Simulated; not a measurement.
CH6BClSi can be A, `B[SiH2]CCl`, or B, `C[SiH2]BCl`.

Gas-phase electronic energies from the program, PBE0-D4/def2-TZVP geometries. CCSD(T)/CBS adds triple-zeta CCSD(T) − MP2 to the extrapolated MP2 energy (def2 sets, frozen cores). DFT in def2-TZVPP. Each species was taken in one conformer, which may not be the lowest. Close contacts that the SMILES don't draw, and that count in the energies: Cl···B 2.22 Å in `B[SiH2]CCl`.

Question: Which isomer does CCSD(T)/CBS put lower? Give the gap. (Best estimate.)

Answer: The calculation gave: B, by 42.1 kcal/mol.

Question: Give E(B) − E(A) in kcal/mol with PBE0-D4, PBE-D4, ωB97M-V, CCSD(T)/def2-SVP, LDA (SPW92), r2SCAN-D4, BLYP-D4. (Estimate.)

Answer: Computed: PBE0-D4 -40.9, PBE-D4 -39.6, ωB97M-V -41.4, CCSD(T)/def2-SVP -46.4, LDA (SPW92) -37.3, r2SCAN-D4 -42.2, BLYP-D4 -41.5. None reverses the order clearly.

Question: Does the order hold for the free energy at 298.15 K (harmonic terms from PBE0-D4)? (Best estimate.)

Answer: the program gave: Yes: G(B) − G(A) = -42.8 kcal/mol, for one conformer each. Modes under 60 cm⁻¹, often nearly free rotors, make the harmonic entropy too high.

Largest T1 diagnostic: 0.012.

At CCSD(T), def2-SVP lies −4.3 kcal/mol from the extrapolated value and def2-TZVPP −0.4 kcal/mol. The D4 term adds +1.1 kcal/mol with B3LYP and +0.5 kcal/mol with PBE0; it sums over pairs of atoms, weighted by their polarisabilities, and B3LYP, whose exchange is more repulsive, gets the larger term.

B3LYP here is the variant with VWN-RPA as its local correlation; programs differ in this.

Wall times of runs on species here (10 atoms): BLYP-D4/def2-TZVPP single point (2 runs), 1.6 to 3.2 s each; PBE0-D4/def2-TZVPP single point (2 runs), 2.4 to 4.1 s each; wB97M-V/def2-TZVPP single point (2 runs), 8 to 17 s each; PBE0-D4/def2-TZVP vibrational analysis (2 runs), 98 s to 2.9 min each. They ran on 2 threads of Arm Neoverse V2 or Intel Xeon Platinum 8581C. The hosts were shared, so the times are rough. The program was a development build.
